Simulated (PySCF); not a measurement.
A mixed set of molecules. Computed with TDDFT CAM-B3LYP/def2-SVPD, vertical, gas phase, core orbitals frozen in the response (PySCF 2.14.0, density-fitted response routines). Geometries: GFN2-xTB; one conformer of each isolated species. Triplets are in the Tamm–Dancoff approximation.

Question: Rank by computed S1–T1 gap, highest first.
A. `c1cnc2ncccc2c1`
B. `CC1=C(F)C=C(C#N)C=N1`
C. `[SiH3]O[SiH2]N[SiH2][SiH3]`
D. `[SiH3]N[Si@@H]([SiH3])O[SiH3]`
E. `C1[SiH2]CCPC1`
F. `c1(Cl)c(S(=O)(Cl)=O)scc1`
G. `[SiH3]PC1CCC1`

Answer: F (1.55 eV), B (1.20 eV), E (1.05 eV), G (0.80 eV), A (0.67 eV), D (0.52 eV), C (0.38 eV).

| SMILES | S1−T1 (eV) | S1 (eV) | T1 (eV) | S1 mainly | T1 mainly | f(S1) |
| --- | --- | --- | --- | --- | --- | --- |
| O=S(=O)(Cl)c1sccc1Cl | 1.55 | 5.03 | 3.48 | H→L (94%) | H→L (73%) | 0.130 |
| Cc1ncc(C#N)cc1F | 1.20 | 4.95 | 3.75 | H-1→L (96%) | H→L (78%) | 0.001 |
| C1CPCC[SiH2]1 | 1.05 | 6.44 | 5.38 | H→L (63%) | H→L+5 (41%) | 0.038 |
| [SiH3]PC1CCC1 | 0.80 | 5.99 | 5.19 | H→L+1 (69%) | H→L+1 (48%) | 0.045 |
| c1cnc2ncccc2c1 | 0.67 | 4.10 | 3.44 | H→L (94%) | H-1→L (86%) | 0.000 |
| [SiH3]N[Si@@H]([SiH3])O[SiH3] | 0.52 | 6.03 | 5.51 | H→L (66%) | H→L (64%) | 0.012 |
| [SiH3]O[SiH2]N[SiH2][SiH3] | 0.38 | 5.97 | 5.59 | H→L (93%) | H→L (85%) | 0.003 |

H and L stand for HOMO and LUMO. For `Cc1ncc(C#N)cc1F`, `C1CPCC[SiH2]1` and `c1cnc2ncccc2c1` the leading configurations of S1 and T1 differ. Singlets come from full response and triplets from the Tamm–Dancoff approximation.

Timing: 7 timed runs behind this (TDDFT CAM-B3LYP/def2-SVPD; inputs of 12 to 17 atoms) needed 46 s to 2.9 min of wall time each (median 96 s), on one thread of Arm Neoverse N1 or Arm Neoverse V1 (where recorded). Some hosts were shared, so the times are rough.
